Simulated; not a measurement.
C23⁻. Charge -1, multiplicity 2. Geometry r2SCAN-D4/def2-SVP.

Cartesian coordinates in Å:
```
C 0.656 -0.365 3.788
C 0.217 -0.121 1.263
C -0.001 0.000 0.000
C 2.155 -1.217 12.659
C -0.657 0.364 -3.788
C 1.312 -0.730 7.587
C 0.438 -0.243 2.529
C -1.943 1.092 -11.369
C 1.093 -0.607 6.314
C -0.439 0.243 -2.528
C -1.520 0.851 -8.841
C -1.736 0.973 -10.119
C -0.875 0.486 -5.057
C -1.091 0.608 -6.314
C 0.877 -0.487 5.057
C 1.523 -0.849 8.841
C -2.157 1.215 -12.660
C 1.944 -1.092 11.368
C 1.739 -0.972 10.118
C -1.309 0.730 -7.587
C -2.366 1.337 -13.925
C -0.220 0.122 -1.262
C 2.359 -1.337 13.926
```

B3LYP takes the VWN-RPA correlation. Single mean-field runs in def2-TZVP are fitted with def2-universal-jkfit. At PBE-D4/def2-SVP, PBE-D4/def2-TZVP the gap within one spin of the charge -1 doublet nearly closes, so an electron or hole may be smeared out by delocalisation error. At r2SCAN-D4/def2-TZVP, B3LYP-D4/def2-TZVP, PBE0-D4/def2-SVP the charge -1 doublet is spin-contaminated (final ⟨S²⟩ up to 1.08, 0.75 for a pure state). The structure comes from a short search, and lower isomers may exist.

Q: Estimate the α-spin orbital energies around the gap (eV) with PBE-D4/def2-SVP, PBE-D4/def2-TZVP, r2SCAN-D4/def2-TZVP, B3LYP-D4/def2-TZVP, PBE0-D4/def2-SVP.

A: 
```json
{"orbital": "HOMO−5", "PBE-D4/def2-SVP": "-4.31", "PBE-D4/def2-TZVP": "-4.41", "r2SCAN-D4/def2-TZVP": "-4.76", "B3LYP-D4/def2-TZVP": "-5.69", "PBE0-D4/def2-SVP": "-5.76"}
{"orbital": "HOMO−4", "PBE-D4/def2-SVP": "-4.06", "PBE-D4/def2-TZVP": "-4.34", "r2SCAN-D4/def2-TZVP": "-4.66", "B3LYP-D4/def2-TZVP": "-5.15", "PBE0-D4/def2-SVP": "-5.37"}
{"orbital": "HOMO−3", "PBE-D4/def2-SVP": "-4.06", "PBE-D4/def2-TZVP": "-4.34", "r2SCAN-D4/def2-TZVP": "-4.57", "B3LYP-D4/def2-TZVP": "-4.94", "PBE0-D4/def2-SVP": "-5.10"}
{"orbital": "HOMO−2", "PBE-D4/def2-SVP": "-3.60", "PBE-D4/def2-TZVP": "-3.71", "r2SCAN-D4/def2-TZVP": "-3.83", "B3LYP-D4/def2-TZVP": "-4.26", "PBE0-D4/def2-SVP": "-4.41"}
{"orbital": "HOMO−1", "PBE-D4/def2-SVP": "-3.60", "PBE-D4/def2-TZVP": "-3.70", "r2SCAN-D4/def2-TZVP": "-3.77", "B3LYP-D4/def2-TZVP": "-4.02", "PBE0-D4/def2-SVP": "-4.08"}
{"orbital": "HOMO", "PBE-D4/def2-SVP": "-2.94", "PBE-D4/def2-TZVP": "-3.04", "r2SCAN-D4/def2-TZVP": "-3.30", "B3LYP-D4/def2-TZVP": "-3.65", "PBE0-D4/def2-SVP": "-3.88"}
{"orbital": "LUMO", "PBE-D4/def2-SVP": "-2.88", "PBE-D4/def2-TZVP": "-2.98", "r2SCAN-D4/def2-TZVP": "-3.08", "B3LYP-D4/def2-TZVP": "-2.84", "PBE0-D4/def2-SVP": "-2.87"}
{"orbital": "LUMO+1", "PBE-D4/def2-SVP": "-1.88", "PBE-D4/def2-TZVP": "-1.99", "r2SCAN-D4/def2-TZVP": "-1.99", "B3LYP-D4/def2-TZVP": "-1.67", "PBE0-D4/def2-SVP": "-1.54"}
{"orbital": "LUMO+2", "PBE-D4/def2-SVP": "-1.87", "PBE-D4/def2-TZVP": "-1.97", "r2SCAN-D4/def2-TZVP": "-1.95", "B3LYP-D4/def2-TZVP": "-1.57", "PBE0-D4/def2-SVP": "-1.46"}
{"orbital": "LUMO+3", "PBE-D4/def2-SVP": "-0.90", "PBE-D4/def2-TZVP": "-1.02", "r2SCAN-D4/def2-TZVP": "-0.96", "B3LYP-D4/def2-TZVP": "-0.54", "PBE0-D4/def2-SVP": "-0.39"}
{"orbital": "LUMO+4", "PBE-D4/def2-SVP": "-0.89", "PBE-D4/def2-TZVP": "-1.00", "r2SCAN-D4/def2-TZVP": "-0.91", "B3LYP-D4/def2-TZVP": "-0.42", "PBE0-D4/def2-SVP": "-0.27"}
{"orbital": "LUMO+5", "PBE-D4/def2-SVP": "0.12", "PBE-D4/def2-TZVP": "0.00", "r2SCAN-D4/def2-TZVP": "0.12", "B3LYP-D4/def2-TZVP": "0.61", "PBE0-D4/def2-SVP": "0.81"}
{"orbital": "β HOMO", "PBE-D4/def2-SVP": "-3.52", "PBE-D4/def2-TZVP": "-3.62", "r2SCAN-D4/def2-TZVP": "-3.81", "B3LYP-D4/def2-TZVP": "-4.11", "PBE0-D4/def2-SVP": "-4.30"}
{"orbital": "β LUMO", "PBE-D4/def2-SVP": "-2.79", "PBE-D4/def2-TZVP": "-2.89", "r2SCAN-D4/def2-TZVP": "-2.87", "B3LYP-D4/def2-TZVP": "-2.62", "PBE0-D4/def2-SVP": "-2.49"}
```

Wall times with 23 atoms in the input: PBE0-D4/def2-SVP single point, 15 s; PBE-D4/def2-SVP single point, 15 s; B3LYP-D4/def2-TZVP single point, 31 s; PBE-D4/def2-TZVP single point, 37 s; r2SCAN-D4/def2-TZVP single point, 45 s. They ran on one NVIDIA H100 GPU, with 2 threads of AMD EPYC 7R13. Launch command: `dft run in.yaml --threads 2 --pin off --events-out ev --progress --plain --max-ram 22528MiB --backend cuda --devices 0, --max-vram 18GiB`. Each time covers all that its run computed. The hosts and some GPUs were shared, so the times are rough. The program was a development build.
